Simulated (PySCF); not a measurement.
Static polarisabilities and like-pair C6 coefficients by linear response at PBE0/def2-SVPD (PySCF, frozen core in the response, non-relativistic, gas phase), PBE0-D3(BJ)/def2-SVP geometries, one conformer each; atomic units unless stated.

```
label                             species      α    C6
    P  `C1(=C)[C@H]([C@@H]1F)[C@@H](Cl)F`   76.3  2454
    Q                 `CC1=CC(C=O)=CC=C1`   98.2  3551
    R              `C#CC#C[C@H](C)C(C)=O`  105.1  3937
    S       `FC1=CC[P@H+]([B-](F)(F)F)C1`   83.8  3125
```

Q: Estimate the unlike-pair coefficients by the rule C6(AB) = 2·C6(AA)·C6(BB) / [C6(AA)·αB/αA + C6(BB)·αA/αB], and compare with the geometric mean.

A: 
| pair | combination rule | geometric mean | ratio |
| --- | --- | --- | --- |
| PQ | 2946 | 2952 | 0.998 |
| PR | 3097 | 3108 | 0.997 |
| PS | 2768 | 2769 | 1.000 |
| QR | 3739 | 3739 | 1.000 |
| QS | 3317 | 3331 | 0.996 |
| RS | 3486 | 3507 | 0.994 |

The rule is exact for one-pole polarisabilities and never exceeds the geometric mean; the two meet where both partners have the same effective excitation energy. These unlike-pair values are estimates, not computed integrals.

Cost: 4 timed runs behind this (TDDFT PBE0/def2-SVPD; inputs of 13 to 17 atoms) needed 42 s to 2.8 min of wall time each, on one thread of AMD EPYC 9R14 (where recorded). Some hosts were shared, so the times are rough.
